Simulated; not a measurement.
The numbers below are computed, except where a source is named.
Rg29+, configuration [Xe] 4f14 5d(3/2: 4, 5/2: 5) 5f(5/2: 3, 7/2: 0) 6s2 (not the ground configuration). Level of theory: Dirac Kohn-Sham, PBE, spin-unpolarised, spherical densities, finite nucleus; Fermi nuclear charge, rms radius 6.05 fm (estimated from 0.836 A^(1/3) + 0.57 fm) (a radial shooting solver on a logarithmic mesh with Libxc functionals).

Radial electron density D(r) = 4 pi r^2 rho(r):

| r (bohr) | D(r) (e/bohr) |
|---|---|
| 0.00117 | 81.38 |
| 0.00134 | 92.35 |
| 0.001535 | 104.2 |
| 0.001759 | 116.7 |
| 0.002031 | 130.4 |
| 0.002327 | 143.6 |
| 0.002666 | 156.6 |
| 0.003055 | 169.0 |
| 0.0035 | 180.0 |
| 0.004009 | 189.2 |
| 0.004593 | 195.9 |
| 0.005263 | 199.7 |
| 0.006029 | 200.0 |
| 0.006908 | 197.1 |
| 0.007914 | 191.3 |
| 0.009067 | 183.7 |
| 0.01039 | 175.8 |
| 0.0119 | 169.6 |
| 0.01363 | 167.1 |
| 0.01562 | 170.0 |
| 0.0179 | 178.6 |
| 0.0205 | 192.0 |
| 0.02349 | 207.0 |
| 0.02691 | 219.3 |
| 0.03083 | 224.7 |
| 0.03561 | 220.3 |
| 0.0408 | 208.1 |
| 0.04674 | 194.1 |
| 0.05355 | 186.3 |
| 0.06135 | 190.4 |
| 0.07029 | 205.3 |
| 0.08053 | 221.8 |
| 0.09226 | 227.0 |
| 0.1057 | 213.4 |
| 0.1211 | 186.2 |
| 0.1387 | 161.3 |
| 0.159 | 153.8 |
| 0.1821 | 163.6 |
| 0.2086 | 174.6 |
| 0.239 | 168.2 |
| 0.2739 | 140.4 |
| 0.3138 | 104.7 |
| 0.3595 | 78.14 |
| 0.4118 | 66.35 |
| 0.4718 | 62.03 |
| 0.5406 | 55.38 |
| 0.6243 | 42.45 |
| 0.7153 | 28.10 |
| 0.8195 | 15.84 |
| 0.9388 | 7.502 |
| 1.076 | 2.882 |
| 1.232 | 0.8511 |
| 1.412 | 0.1808 |
| 1.617 | 0.02583 |
| 1.853 | 0.002325 |
| 2.123 | 0.0001232 |

D(r) has 4 maxima, at r = 0.00570, 0.0311, 0.0901, 0.215 bohr, and minima at 0.0136, 0.0549, 0.156 bohr, inside which lie 2.24, 10.56, 30.25 electrons.

Run time: the run behind this took 0.26 s of wall time on one thread (processor not recorded).
